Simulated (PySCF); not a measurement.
ISn, doublet, geometry from GFN2-xTB (such geometries of metal compounds can be far from the true shape) (the spin is typed, not shown lowest) (all electrons, no relativity).

Input for PySCF:
```python
from pyscf import gto, scf, dft

mol = gto.Mole()
mol.atom = '''
    Sn   -0.00000000   -0.00000000   -1.39442545
    I     0.00000000    0.00000000    1.31549570
'''
mol.basis = 'sto-3g'
mol.spin = 1
mol.verbose = 3
mol.build()

mf = dft.UKS(mol)
mf.xc = 'b3lyp'
mf.kernel()
```

Task: What does this run give for the nuclear repulsion energy, total energy, number of basis functions?

Result: 
```yaml
nuclear_repulsion_energy: 517.4762 Eh
total_energy: -12818.1401 Eh
number_of_basis_functions: 54
```

These values belong to the state on which the SCF converged, which isn't shown to be the lowest.
